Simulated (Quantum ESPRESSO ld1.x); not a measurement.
The numbers below are computed, except where a source is named.
Species: the curium ion Cm2+. Configuration: [Xe] 4f14 5d10 5f8 6p6 7s2 (not the ground configuration). Level of theory: scalar-relativistic Kohn-Sham, LDA (Slater exchange, VWN5 correlation), spin-polarised, spherical densities, point nucleus; open shells are filled with parallel spins first (ld1.x of Quantum ESPRESSO 7.5).

Normalised radial functions P(r) = r R(r), r in bohr:

r          5d down    6p up  5f down
0.0009757   0.0000   0.0026   0.0000
0.001564    0.0001   0.0055   0.0000
0.002488    0.0004   0.0114   0.0000
0.003988    0.0013   0.0234   0.0000
0.006343    0.0042   0.0459   0.0000
0.01017     0.0141   0.0854   0.0002
0.0163      0.0440   0.1402   0.0010
0.02593     0.1220   0.1795   0.0047
0.04157     0.2879   0.1234   0.0214
0.06612     0.4911  -0.0872   0.0792
0.106       0.4247  -0.2454   0.2311
0.1686     -0.2419   0.0579   0.4486
0.2703     -0.7313   0.3306   0.4409
0.4333      0.2636  -0.2826  -0.1308
0.6891      1.2931  -0.3417  -0.8346
1.105       0.8020   0.6846  -0.9280
1.757       0.1559   0.8472  -0.5401
2.817       0.0072   0.2735  -0.1762
4.48        0.0000   0.0238  -0.0274
7.183       0.0000   0.0003  -0.0011

5d down: eigenvalue -139.46 eV, 2 radial nodes at r = 0.147, 0.398 bohr, <r> = 0.804 bohr, 90 % of the charge inside 1.17 bohr. 6p up: eigenvalue -46.753 eV, 4 radial nodes at r = 0.0562, 0.159, 0.365, 0.817 bohr, <r> = 1.62 bohr, 90 % of the charge inside 2.32 bohr. 5f down: eigenvalue -25.221 eV, 1 radial node at r = 0.400 bohr, <r> = 1.20 bohr, 90 % of the charge inside 1.91 bohr.

Time and hardware: the calculation behind this needed 1 s (wall time) on one thread (processor not recorded).
